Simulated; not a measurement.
Reactions of CH5GaS, SMILES `[CH3][GaH][SH]`.

Program: an electronic-structure code. Geometries: PBE0-D4/def2-TZVP. ΔE: electronic, gas phase. CCSD(T)/CBS is the MP2 limit (def2-TZVPP, def2-QZVPP) plus CCSD(T) − MP2 in def2-TZVPP, frozen cores. This one scheme is used for every species. Functionals use def2-TZVPP. Elements past krypton have def2 core potentials. For Ga, I outer-core shells are correlated without core-valence functions, which leaves a few kJ/mol of doubt a bond. Scalar relativity is left out up to krypton. One conformer a species, not always the lowest.

```
                                                                                       reaction  ωB97X-V (kJ/mol)  CCSD(T)/CBS(def2) (kJ/mol)
`[CH3][GaH][SH]` + `[SiH3][CH2][AlH][S][SiH3]` → `[SiH3][CH2][GaH][SH]` + `[CH3][AlH][S][SiH3]`                 2                           1
                                 `[CH3][GaH][SH]` + `C=NC(=N)O` → `[OH][GaH][SH]` + `C=NC(C)=N`               -55                         -59
                                                 `[CH3][GaH][SH]` + H₂S → `[SH][GaH][SH]` + CH₄              -105                        -105
                                             `[CH3][GaH][SH]` + `C=N` → `C=[N][GaH][CH3]` + H₂S                76                          77
                                             `[CH3][GaH][SH]` + `OCF` → `[CH3][GaH][O]CF` + H₂S                25                          29
                                               `[CH3][GaH][SH]` + `C=N` → `CC=N` + `[SH][GaH2]`                 9                          17
                                            `[CH3][GaH][SH]` + `FCI` → `F[CH2][GaH][SH]` + `CI`                14                          15
                                                    `[CH3][GaH][SH]` + H₂ → `[CH3][GaH2]` + H₂S                85                          93
                                             `[CH3][GaH][SH]` + CH₃NH₂ → `C[NH][GaH][SH]` + CH₄               -55                         -57
```

Largest T1 diagnostic: 0.015, for `C=NC(=N)O`.

Wall-clock times of runs on species here (2 to 14 atoms): PBE0-D4/def2-TZVPP single point (23 runs), 0.05 to 7.5 s each on 2 to 4 threads; CCSD(T)/def2-QZVPP single point (6 runs), 0.15 to 63 s each on 2 to 4 threads, plus one NVIDIA H100 GPU for one of the runs; PBE0-D4/def2-TZVP relaxation (23 runs), 0.15 to 87 s each on 2 to 4 threads; PBE0-D4/def2-TZVP vibrational analysis (17 runs), 0.15 s to 5.4 min each on 2 to 4 threads. They ran on various AMD EPYC, Arm Neoverse and Intel Xeon processors (where recorded). Some hosts and some GPUs were shared with other jobs. The program was a development build.
